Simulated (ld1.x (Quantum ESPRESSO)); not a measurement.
## Building the RRKJ potential for actinium (Ac) (LDA (PZ), scalar-relativistic).

actinium, norm-conserving RRKJ (Kleinman–Bylander form), made with ld1.x (Quantum ESPRESSO) 7.5 (LDA (PZ), scalar-relativistic). Core [Xe] 4f14 5d10, reference 5f0 6s2 6p6 6d1 7s1.5 7p0 (charge +0.5). Waves: 6s (bound): rc 2.45 bohr; 6p (bound): rc 3.40 bohr; 5f (bound, empty): rc 1.50 bohr; 6d (bound): rc 4.05 bohr. Local part: the d channel. Core correction: Bessel-smoothed model core inside 0.90 bohr. rho0 = 0.001.

Occupied shells without a wave of their own: 7s. They enter only through the test configuration that unscreens the potential, and ld1.x also counts them in the model core charge.

All-electron outer shells of the reference configuration (LDA (PZ), scalar-relativistic, ld1.x):

```
shell  level (eV)  outermost node (bohr)  outermost maximum (bohr)
   5p     -177.91                   0.43                      0.75
   5d      -82.98                   0.45                      0.86
   6s      -43.62                   0.83                      1.45
   6p      -23.03                   0.95                      1.75
   7s       -6.44                   1.89                      3.62
   6d       -4.91                   1.17                      2.62
   7p       -3.19                   2.38                      4.89
   5f       -2.84                   0.47                      1.27
```

Does this generation succeed?

No. ld1.x (Quantum ESPRESSO) 7.5 stopped with "run_pseudo: Errors in PS-KS equation": the pseudo-atom solver did not find the valence states with the expected number of nodes, which is the usual sign of a ghost state. Before that it printed "Warning: n=1, l=0 expected 0 nodes, found 1".

Timing: the run behind this lasted 0.96 s of wall time on one thread (processor not recorded).
